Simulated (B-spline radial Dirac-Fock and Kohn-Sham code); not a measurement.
**U⁸⁶⁺: scattering cross sections and density moments**

System: uranium as U⁸⁶⁺, [He] 2s2 2p2.

Input file task.json (cfg lists n, l and occupation; rrms is the nuclear radius in fm):

```json
{"items": [{
  "Z": 92,
  "q": 86,
  "cfg": [[1, 0, 2], [2, 0, 2], [2, 1, 2]],
  "A": 238,
  "rrms": 5.8571,
  "do": ["scatter"],
  "s": [0.0, 0.07, 0.08, 0.1, 0.13, 0.16, 0.2, 0.25, 0.31, 0.38, 0.47, 0.59, 0.73, 0.91, 1.13, 1.41, 1.76, 2.18, 2.72, 3.38, 4.21, 5.23, 6.51],
  "pz": [0, 0.1, 0.2, 0.3, 0.4, 0.5, 0.6, 0.8, 1.0, 1.2, 1.4, 1.6, 1.8, 2.0, 2.5, 3.0, 4.0, 5.0, 7.0, 10.0, 15.0, 20.0, 30.0, 40.0, 60.0, 100.0],
  "hv_scatter": [1000, 5000, 8047.8, 17479.3, 20000, 30000, 50000, 1000000]
}]}
```

Launch: `python xray_run.py task.json out`

These are calculated numbers from a B-spline atomic structure program; the model is Dirac-Fock orbitals of the configuration average with a finite nucleus.

| Quantity | Value |
| --- | --- |
| Sum of ⟨r⟩ | 0.2382 bohr |
| Sum of ⟨r²⟩ | 0.01409 bohr² |
| Sum of ⟨1/r⟩ | 362.04 per bohr |
| Langevin diamagnetic susceptibility | -0.0112 × 10⁻⁶ cm³/mol |
| Lamb shielding (α²/3)Σ⟨1/r⟩ | 6426 ppm |

Coherent scattering is the Thomson cross section weighted by f₀², without anomalous dispersion; incoherent scattering is Klein-Nishina weighted by S. The Lamb formula is the non-relativistic shielding expression. Electron correlation is left out. A dash stands where the photon energy is too low for the approximation behind that column; near and below the binding energies the other columns are rough too.

```
hν (keV)  coherent (b)  incoherent (b)  incoherent per electron (b)
       1         23.95               –                            –
       5         23.88               –                            –
  8.0478         23.78               –                            –
 17.4793         23.15               –                            –
      20         22.91               –                            –
      30         21.73               –                            –
      50         18.61               –                            –
    1000        0.3868           1.161                        0.193
```
